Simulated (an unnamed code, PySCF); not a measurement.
A series of F-Si bond dissociation energy values:

A. C[Si](C)(F)F → C[Si](C)F + F atom
B. O[Si](O)(O)F → O[Si](O)O + F atom
C. F[SiH2]Cl [chloro(fluoro)silane] -> [SiH2]Cl + F atom
D. F[SiH3] [fluorosilane] -> [SiH3] (SiH3) + F atom

Quantity: bond dissociation energy (enthalpy at 298 K, with B3LYP-D3(BJ) rigid-rotor harmonic-oscillator terms), kcal/mol. Each molecule is optimised on its own at B3LYP-D3(BJ)/def2-TZVP (unnamed code), one conformer each, not searched for the lowest. Frequencies are from the unnamed code or PySCF. Correlated levels leave the core frozen unless marked. UHF or UKS for open shells. Spin-orbit coupling is left out. Non-relativistic. CBS marks a two-point X^-3 extrapolation of the correlation energy; Hartree-Fock from the larger set. The bracket is a focal-point correction in the basis named.

Rank them by bond dissociation energy at RI-MP2/CBS(cc-pV(T+d)Z,cc-pV(Q+d)Z)+[CCSD(T)-MP2]/cc-pV(T+d)Z (unnamed code), lowest first.

D (152.4 kcal/mol), C (156.3 kcal/mol), A (166.0 kcal/mol), B (167.3 kcal/mol)
